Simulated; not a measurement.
C10H25NbO5⁻, that is Nb(OEt)5 with one electron more. Charge -1, multiplicity 2. Geometry PBE-D4/def2-SVP; atoms count from 1.

```tsv
atom	x (Å)	y (Å)	z (Å)
Nb1	-0.1477	-0.1180	-0.3871
O2	-1.2904	-1.4320	-1.4294
C3	-1.1182	-2.8095	-1.5078
C4	-0.3071	-3.2103	-2.7461
H5	-0.5993	-3.2249	-0.5977
H6	-2.1140	-3.3310	-1.5448
H7	-0.1720	-4.3128	-2.8112
H8	-0.8203	-2.8631	-3.6675
H9	0.6866	-2.7206	-2.7049
O10	0.9851	1.2901	0.5935
C11	1.7726	1.1012	1.7200
C12	1.1932	1.8343	2.9379
H13	1.8725	0.0117	1.9857
H14	2.8235	1.4695	1.5484
H15	1.8207	1.6896	3.8454
H16	1.1160	2.9244	2.7347
H17	0.1719	1.4537	3.1493
O18	-0.6750	-0.9784	1.3125
C19	-1.9414	-1.4819	1.6502
C20	-2.9422	-0.3600	1.9368
H21	-2.3498	-2.1269	0.8332
H22	-1.8433	-2.1327	2.5563
H23	-3.9391	-0.7648	2.2166
H24	-2.5796	0.2847	2.7650
H25	-3.0577	0.2775	1.0355
O26	-1.3796	1.3657	-0.8281
C27	-1.4456	2.6785	-0.3355
C28	-1.5882	3.6821	-1.4803
H29	-2.3306	2.7785	0.3472
H30	-0.5382	2.9139	0.2711
H31	-1.6880	4.7218	-1.0981
H32	-0.6986	3.6393	-2.1437
H33	-2.4799	3.4478	-2.1001
O34	1.4534	-0.6322	-1.4307
C35	2.7856	-0.2162	-1.4001
C36	3.6653	-1.1890	-0.6119
H37	3.1773	-0.1397	-2.4477
H38	2.8673	0.8035	-0.9485
H39	4.7307	-0.8710	-0.6183
H40	3.3235	-1.2424	0.4425
H41	3.6007	-2.2107	-1.0421
```

In the def2 sets Nb takes a core potential; there is no spin–orbit coupling. Single mean-field runs in def2-TZVP are fitted with def2-universal-jkfit. The highest occupied level of the relaxed charge -1 doublet lies above zero (up to 0.04 eV). By energy differences its removal costs 0.38 eV (each at its own geometry, to the charge 0 singlet, at PBE0-D4/def2-TZVP); self-interaction error and the lack of diffuse functions both raise the level. No other spin state of charge -1 was run.

(1) Estimate the Mulliken populations of the heavy atoms from the PBE0/def2-TZVP orbitals of the program.

(2) Where does the spin sit?

(3) And the Mayer bond orders between bonded heavy atoms (over 0.3)?

Answers

(1) 
| atom | charge (e) | spin (α − β) | d electrons |
| --- | --- | --- | --- |
| Nb1 | 1.41 | 1.03 | 2.80 |
| O2 | -0.58 | 0.00 | – |
| C3 | 0.03 | 0.00 | – |
| C4 | -0.34 | 0.00 | – |
| O10 | -0.63 | -0.01 | – |
| C11 | 0.06 | 0.00 | – |
| C12 | -0.35 | 0.00 | – |
| O18 | -0.59 | -0.01 | – |
| C19 | 0.06 | 0.01 | – |
| C20 | -0.38 | 0.00 | – |
| O26 | -0.60 | -0.01 | – |
| C27 | 0.02 | 0.01 | – |
| C28 | -0.33 | 0.00 | – |
| O34 | -0.62 | -0.02 | – |
| C35 | 0.05 | 0.00 | – |
| C36 | -0.36 | 0.00 | – |
Mulliken values and Mayer orders depend strongly on the basis.

(2) Summed by element: Nb 1.03, O -0.06, C 0.02, H 0.01, of 1 unpaired in all. Largest on single atoms: Nb1 1.03, O34 -0.02, C27 0.01.

(3) Nb1–O2 0.78 (2.03 Å); Nb1–O10 0.69 (2.06 Å); Nb1–O18 0.81 (1.98 Å); Nb1–O26 0.82 (1.98 Å); Nb1–O34 0.75 (1.98 Å); O2–C3 1.05 (1.39 Å); C3–C4 1.00 (1.53 Å); O10–C11 1.07 (1.39 Å); C11–C12 0.99 (1.54 Å); O18–C19 1.04 (1.40 Å); C19–C20 1.00 (1.53 Å); O26–C27 1.04 (1.40 Å); C27–C28 0.99 (1.53 Å); O34–C35 1.03 (1.40 Å); C35–C36 0.99 (1.53 Å).
